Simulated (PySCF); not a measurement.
# Trend along the alkali metals: MBr molecules

PBE0 with triple-zeta basis sets in PySCF, for the lowest determinant that a PBE0 search found; no spin–orbit coupling. De refers to high-spin ground-configuration atoms. A positive dipole means M(−)Br(+).

```tsv
M	basis	state (unpaired electrons)	Re (Å)	ωe (cm⁻¹)	De (eV)	μ (D)
Li	x2c-TZVPPall	singlet (closed shell)	2.168	567	4.22	-7.04
Na	def2-TZVPP	singlet (closed shell)	2.507	297	3.71	-8.87
K	def2-TZVPP	singlet (closed shell)	2.848	216	3.90	-10.60
Rb	x2c-TZVPPall	singlet (closed shell)	2.938	169	3.93	-10.58
Cs	def2-TZVPP	singlet (closed shell)	3.088	148	4.07	-10.79
Fr	cc-pVTZ-X2C/cc-pVTZ-DK	singlet (closed shell)	3.134	136	3.89	-10.54
```

(1) By what factor does the well depth vary along the series?

The rows differ in basis set, which adds steps of its own.

Relativity is treated differently too: Li spin-free X2C; Na no relativity; K no relativity; Rb spin-free X2C; Cs scalar-relativistic core potentials; Fr spin-free X2C.

Down a group bonds as a rule get longer and wavenumbers fall, partly through the reduced mass; this series shows no clear exception.

Spin–orbit coupling is left out, which matters for elements this heavy, above all for dissociation energies.

## Answers

(1) At PBE0 it runs from 3.71 eV (NaBr) to 4.22 eV (LiBr), a factor of 1.14.
